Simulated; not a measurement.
The numbers below are computed, except where a source is named.
Kinetic energies: the exact non-interacting value of the Kohn-Sham orbitals and orbital-free approximations, as 100 (|E| - |E exact|)/|E exact|, negative where the magnitude is too small. Species: Og [Rn] 5f14 6d10 7s2 7p6; Cs [Xe] 6s1; No [Rn] 5f14 7s2. Code: a radial shooting solver on a logarithmic mesh with Libxc functionals. Model: non-relativistic Kohn-Sham, exchange-only LDA, spin-polarised, spherical densities, point nucleus. Every spin shell is full or empty, so the densities are truly spherical. Functionals are evaluated on that one density, not self-consistently.

functional            Og       Cs       No
exact (hartree)  46303.5  7545.28  32772.3
Thomas-Fermi       -4.08    -5.17    -4.26
von Weizsacker    -68.96   -59.75   -67.41
TF + vW           +26.96   +35.08   +28.33
TF + vW/5          +2.13    +2.88    +2.26
Perdew 92          -0.62    -0.69    -0.63
Thakkar            -0.89    -0.63    -0.84
Pearson            -0.74    -0.92    -0.76
LKT               +13.74   +18.45   +14.52
Ernzerhof          -0.46    -0.44    -0.45

Run times: 3 timed runs behind this took 0.34 to 0.5 s of wall time each, on one thread (processor not recorded).
